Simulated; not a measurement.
The numbers below are computed, except where a source is named.
Hs-, configuration [Rn] 5f14 6d7 7s2.

Level of theory: scalar-relativistic Kohn-Sham, PBEsol, spin-polarised, spherical densities, point nucleus; open shells are filled with parallel spins first (spin-orbit coupling, left out, can overturn this in heavy ions); hard spherical wall at 3 bohr (a radial shooting solver on a logarithmic mesh with Libxc functionals).

Energy parts (eV):
| part | energy |
|---|---|
| total | -1159524.15 |
| kinetic | 1509328.36 |
| electron-nucleus | -3073022.71 |
| Hartree | 421323.32 |
| exchange-correlation | -17153.11 |

Orbitals (lengths in bohr, moments of r in powers of bohr; <r^-3> diverges for s and p1/2):
| orbital | occ. | eigenvalue (eV) | <r^-3> | <r^2> | <1/r> | <r^4> |
|---|---|---|---|---|---|---|
| 1s down | 1 | -175068.5 | - | 0.0001581 | 173.8 | 7.701e-08 |
| 1s up | 1 | -175068.5 | - | 0.0001581 | 173.8 | 7.701e-08 |
| 2s up | 1 | -34981.33 | - | 0.002313 | 40.91 | 9.629e-06 |
| 2s down | 1 | -34981.23 | - | 0.002313 | 40.91 | 9.629e-06 |
| 2p up | 3 | -26781.51 | 97650 | 0.002341 | 29.84 | 0.00001108 |
| 2p down | 3 | -26781.42 | 97650 | 0.002341 | 29.84 | 0.00001108 |
| 3s up | 1 | -9241.674 | - | 0.01501 | 14.65 | 0.0003421 |
| 3s down | 1 | -9241.635 | - | 0.01501 | 14.65 | 0.0003421 |
| 3p up | 3 | -7045.892 | 25300 | 0.01765 | 11.65 | 0.0004878 |
| 3p down | 3 | -7045.852 | 25300 | 0.01765 | 11.65 | 0.0004877 |
| 3d up | 5 | -5640.328 | 2336 | 0.01499 | 10.55 | 0.0003893 |
| 3d down | 5 | -5640.260 | 2336 | 0.01499 | 10.55 | 0.0003893 |
| 4s up | 1 | -2552.251 | - | 0.06733 | 6.401 | 0.006457 |
| 4s down | 1 | -2552.170 | - | 0.06733 | 6.401 | 0.006457 |
| 4p up | 3 | -1842.390 | 7218 | 0.08404 | 5.266 | 0.01020 |
| 4p down | 3 | -1842.316 | 7218 | 0.08404 | 5.266 | 0.01020 |
| 4d up | 5 | -1307.140 | 625.1 | 0.09063 | 4.725 | 0.01243 |
| 4d down | 5 | -1307.052 | 625.1 | 0.09062 | 4.725 | 0.01243 |
| 4f up | 7 | -794.7605 | 146.3 | 0.08294 | 4.375 | 0.01165 |
| 4f down | 7 | -794.6767 | 146.3 | 0.08293 | 4.375 | 0.01164 |
| 5s up | 1 | -605.9049 | - | 0.2641 | 3.009 | 0.09683 |
| 5s down | 1 | -605.7129 | - | 0.2641 | 3.009 | 0.09684 |
| 5p up | 3 | -372.8877 | 1998 | 0.3524 | 2.477 | 0.1753 |
| 5p down | 3 | -372.7187 | 1997 | 0.3524 | 2.477 | 0.1753 |
| 5d up | 5 | -181.9350 | 149.8 | 0.4613 | 2.102 | 0.3151 |
| 5d down | 5 | -181.7659 | 149.8 | 0.4609 | 2.102 | 0.3142 |
| 6s up | 1 | -71.3771 | - | 1.196 | 1.308 | 2.041 |
| 6s down | 1 | -70.5944 | - | 1.187 | 1.315 | 2.008 |
| 6p up | 3 | -15.1881 | 328.6 | 1.935 | 0.9815 | 5.253 |
| 6p down | 3 | -13.7590 | 334.9 | 1.918 | 0.9880 | 5.175 |
| 5f up | 7 | -7.5376 | 22.84 | 0.7850 | 1.608 | 1.108 |
| 5f down | 7 | -7.1408 | 23.00 | 0.7758 | 1.614 | 1.076 |
| 6d up | 5 | 27.3673 | 16.51 | 3.007 | 0.7349 | 11.55 |
| 6d down | 2 | 29.1915 | 16.69 | 3.002 | 0.7368 | 11.54 |
| 7s up | 1 | 31.3958 | - | 3.825 | 0.6890 | 17.78 |
| 7s down | 1 | 33.0688 | - | 3.835 | 0.6860 | 17.85 |
| 7p up | 0 | 57.3483 | 227.8 | 3.968 | 0.7251 | 20.09 |
| 7p down | 0 | 58.7500 | 225.9 | 3.983 | 0.7222 | 20.18 |
| 6f up | 0 | 65.1752 | 4.187 | 3.902 | 0.6607 | 18.37 |
| 6f down | 0 | 66.9131 | 4.081 | 3.916 | 0.6563 | 18.46 |
| 7d up | 0 | 95.0234 | 28.37 | 3.717 | 0.7924 | 19.34 |
| 7d down | 0 | 96.3296 | 28.49 | 3.719 | 0.7931 | 19.38 |

The highest occupied level is 7s down at 33.069 eV. Summed over all electrons, <r^2> = 63.83 bohr^2, which gives a Langevin (diamagnetic) susceptibility term of -50.6 x 10^-6 cm^3/mol. The pressure on the wall is 1560 GPa. The density falls to 0.001 e/bohr^3 at r = 2.91 bohr.

Timing: the calculation behind this took 0.5 s of wall time on one thread (processor not recorded).
